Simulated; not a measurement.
All-electron atom: N6+ in 1s1.

Method: Dirac Kohn-Sham, PBE, spin-unpolarised, spherical densities, finite nucleus; Fermi nuclear charge, rms radius 2.5582 fm; computed with a radial shooting solver on a logarithmic mesh with Libxc functionals.

Energy parts (hartree):
total: -24.12622
kinetic: 24.14128
electron-nucleus: -48.65402
Hartree: 2.16495
exchange-correlation: -1.77844

Orbitals (lengths in bohr, moments of r in powers of bohr; <r^-3> diverges for s and p1/2):
| orbital | occ. | eigenvalue (hartree) | <r^-3> | small-component weight |
|---|---|---|---|---|
| 1s1/2 | 1 | -22.43324 | - | 6.42e-04 |

The highest occupied level is 1s1/2 at -610.44 eV. For comparison, the ionisation energy in NIST's Atomic Spectra Database is 667.05 eV (theoretical). In exact Kohn-Sham theory the highest level is minus the ionisation energy, but local and semilocal functionals leave it too shallow, through self-interaction and a potential that decays too fast; potentials with the right tail come closer. The electron density at the nucleus is 110.4 e/bohr^3.

Beside tabulated values, note that spin-unpolarised runs miss the spin-polarisation part of the exchange energy of open shells.

The run behind this took 0.02 s of wall time on one thread (processor not recorded).
